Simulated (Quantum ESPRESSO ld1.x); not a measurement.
Species: the neodymium ion Nd3+. Configuration: [Xe] 4f3. Calculated with ld1.x of Quantum ESPRESSO 7.5: Dirac Kohn-Sham, PW91, spin-unpolarised, spherical densities, point nucleus; open shells are shared between the two j in proportion to 2j + 1; speed of light set to 13703.6 atomic units (100 times the physical value, a model run).

Unscreened Slater integrals over Kohn-Sham orbitals (eV). Large and small components are both included.

integral          value
F0(4f5/2,4f5/2)  27.196
F2(4f5/2,4f5/2)  12.870
F4(4f5/2,4f5/2)  8.0613
F0(4f5/2,4f7/2)  27.196
F2(4f5/2,4f7/2)  12.870
F4(4f5/2,4f7/2)  8.0613
G2(4f5/2,4f7/2)  12.870
G4(4f5/2,4f7/2)  8.0613
G6(4f5/2,4f7/2)  5.7955
F0(4f5/2,5p1/2)  17.488
G2(4f5/2,5p1/2)  3.1823
F0(4f5/2,5p3/2)  17.488
F2(4f5/2,5p3/2)  6.1550
G2(4f5/2,5p3/2)  3.1823
G4(4f5/2,5p3/2)  2.4792
F0(4f5/2,5s1/2)  18.932
G3(4f5/2,5s1/2)  3.4211
F0(4f7/2,4f7/2)  27.196
F2(4f7/2,4f7/2)  12.870
F4(4f7/2,4f7/2)  8.0613
F6(4f7/2,4f7/2)  5.7955
F0(4f7/2,5p1/2)  17.488
G4(4f7/2,5p1/2)  2.4793
F0(4f7/2,5p3/2)  17.488
F2(4f7/2,5p3/2)  6.1550
G2(4f7/2,5p3/2)  3.1823
G4(4f7/2,5p3/2)  2.4792
F0(4f7/2,5s1/2)  18.932
G3(4f7/2,5s1/2)  3.4211
F0(5p1/2,5p1/2)  14.645
F0(5p1/2,5p3/2)  14.645
G2(5p1/2,5p3/2)  7.9490
F0(5p1/2,5s1/2)  15.358
G1(5p1/2,5s1/2)  10.565
F0(5p3/2,5p3/2)  14.645
F2(5p3/2,5p3/2)  7.9490
F0(5p3/2,5s1/2)  15.358
G1(5p3/2,5s1/2)  10.565
F0(5s1/2,5s1/2)  16.215

Run time: the run behind this took 1.5 s (wall time) on one thread (processor not recorded).
